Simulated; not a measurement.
The numbers below are computed, except where a source is named.
Species: the mercury ion Hg8+. Configuration: [Kr] 4d10 4f14 5s2 5p5 5d5 (not the ground configuration). Level of theory: scalar-relativistic Kohn-Sham, LDA (Slater exchange, Perdew-Wang correlation), spin-polarised, spherical densities, finite nucleus; open shells are filled with parallel spins first (spin-orbit coupling, left out, can overturn this in heavy ions); Fermi nuclear charge, rms radius 5.4648 fm (a radial shooting solver on a logarithmic mesh with Libxc functionals).

Normalised radial functions P(r) = r R(r), r in bohr:

| r | 5s up | 5s down | 5p up |
|---|---|---|---|
| 0.0008358 | 0.0782 | 0.0790 | 0.0020 |
| 0.001115 | 0.0963 | 0.0973 | 0.0032 |
| 0.001487 | 0.1175 | 0.1187 | 0.0052 |
| 0.001983 | 0.1415 | 0.1429 | 0.0084 |
| 0.002645 | 0.1674 | 0.1691 | 0.0134 |
| 0.003528 | 0.1933 | 0.1952 | 0.0214 |
| 0.004705 | 0.2154 | 0.2176 | 0.0338 |
| 0.006275 | 0.2278 | 0.2301 | 0.0529 |
| 0.00837 | 0.2218 | 0.2240 | 0.0812 |
| 0.01116 | 0.1862 | 0.1880 | 0.1215 |
| 0.01489 | 0.1103 | 0.1113 | 0.1747 |
| 0.01986 | -0.0103 | -0.0104 | 0.2374 |
| 0.02649 | -0.1623 | -0.1639 | 0.2960 |
| 0.03533 | -0.3018 | -0.3048 | 0.3224 |
| 0.04712 | -0.3505 | -0.3539 | 0.2735 |
| 0.06284 | -0.2245 | -0.2267 | 0.1109 |
| 0.08382 | 0.0859 | 0.0869 | -0.1534 |
| 0.1118 | 0.4206 | 0.4248 | -0.4010 |
| 0.1491 | 0.4685 | 0.4730 | -0.4187 |
| 0.1989 | 0.0406 | 0.0405 | -0.0685 |
| 0.2652 | -0.5661 | -0.5721 | 0.4582 |
| 0.3538 | -0.6718 | -0.6773 | 0.6520 |
| 0.4718 | 0.0197 | 0.0235 | 0.1814 |
| 0.6293 | 0.9413 | 0.9524 | -0.6509 |
| 0.8394 | 1.2881 | 1.2908 | -1.1736 |
| 1.119 | 0.9291 | 0.9206 | -1.0498 |
| 1.493 | 0.3894 | 0.3835 | -0.5626 |
| 1.991 | 0.0890 | 0.0883 | -0.1745 |
| 2.656 | 0.0096 | 0.0097 | -0.0276 |
| 3.543 | 0.0004 | 0.0004 | -0.0018 |
| 4.725 | 0.0000 | 0.0000 | 0.0000 |

5s up: eigenvalue -247.10 eV, 4 radial nodes at r = 0.0194, 0.0782, 0.203, 0.469 bohr, <r> = 0.881 bohr, 90 % of the charge inside 1.25 bohr. 5s down: eigenvalue -242.35 eV, 4 radial nodes at r = 0.0194, 0.0782, 0.203, 0.469 bohr, <r> = 0.876 bohr, 90 % of the charge inside 1.24 bohr. 5p up: eigenvalue -192.84 eV, 3 radial nodes at r = 0.0716, 0.207, 0.504 bohr, <r> = 0.989 bohr, 90 % of the charge inside 1.41 bohr.

The run behind this took 0.23 s of wall time on one thread (processor not recorded).
